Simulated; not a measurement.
One change: `ClBC1CO1` becomes `ClC1CO1`.

PBE0-D4/def2-TZVP geometries, multiplicity 1. Each molecule was computed in one conformer, which needn't be the lowest.

```csv
property,`ClBC1CO1`
zero-point energy (PBE0-D4/def2-TZVP) / kJ/mol,162.8
HOMO energy (B3LYP/def2-TZVPP) / eV,-7.85
HOMO–LUMO gap (B3LYP/def2-TZVPP) / eV,6.02
size of the dipole moment (ωB97M-V/def2-TZVPP) / D,2.10
HOMO–LUMO gap (ωB97M-V/def2-TZVPP) / eV,10.90
size of the dipole moment (B3LYP/def2-TZVPP) / D,2.11
```

**Question.** Give the same properties after the change, and the shifts. (Best estimate.)

**Answer.** The program gave:
```csv
property,`ClC1CO1`,shift
zero-point energy (PBE0-D4/def2-TZVP) / kJ/mol,128.0,-34.8
HOMO energy (B3LYP/def2-TZVPP) / eV,-8.10,-0.25
HOMO–LUMO gap (B3LYP/def2-TZVPP) / eV,8.63,2.61
size of the dipole moment (ωB97M-V/def2-TZVPP) / D,2.16,0.06
HOMO–LUMO gap (ωB97M-V/def2-TZVPP) / eV,13.49,2.59
size of the dipole moment (B3LYP/def2-TZVPP) / D,2.15,0.04
```

With PBE0 the HOMO falls by 0.24 eV and the LUMO rises by 2.48 eV, so the gap widens by about 2.72 eV. PBE moves the HOMO by -0.39 eV and ωB97M-V by -0.13 eV. The zero-point energy changes by -34.8 kJ/mol with -6 modes. Dipoles are sizes alone; their direction can turn.

B3LYP here is the variant with VWN-RPA as its local correlation; programs differ in this.

Positive LUMOs are unbound, so they and the gaps depend on the basis.

Wall-clock times of runs on species here (7 to 9 atoms): PBE0-D4/def2-TZVPP single point (2 runs), 1.5 to 4.4 s each; B97M-V/def2-TZVPP single point (2 runs), 4.5 to 15 s each; PBE0-D4/def2-TZVP relaxation (2 runs), 11 to 47 s each; PBE0-D4/def2-TZVP vibrational analysis (2 runs), 45 s to 3.1 min each. They ran on 2 to 4 threads of Arm Neoverse V1 (where recorded). Some hosts were shared, so the times are rough. The program was a development build.
